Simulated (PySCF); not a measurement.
Metal–ligand bonds in Hf(OCH3)3–Y. Gas-phase values, no solvent. One relaxed conformer stands for each flexible species; it need not be the lowest. Multiplicities are imposed; where one is given, others were not computed. Strings in code marks are SMILES.

The charge on the central atom (Mulliken) from two functionals at the same geometries (r2SCAN-D4/def2-SVP), both in PySCF: PBE-D3(BJ)/def2-TZVP and B3LYP-D3(BJ)/def2-TZVP. B3LYP has the VWN-RPA correlation part, as in Gaussian. 

```tsv
species	PBE-D3(BJ)/def2-TZVP (e)	B3LYP-D3(BJ)/def2-TZVP (e)
Y = Cl ([Hf(OCH3)3(Cl)])	1.23	1.44
Y = F	1.33	1.55
Y = OH ([Hf(OCH3)3(OH)])	1.29	1.52
```

Over these rows, drawn at random from the members with no instability flagged (it was tested for open shells, ions and some series alone), PBE minus B3LYP-D3(BJ): mean -0.22 e, from -0.23 e to -0.21 e.
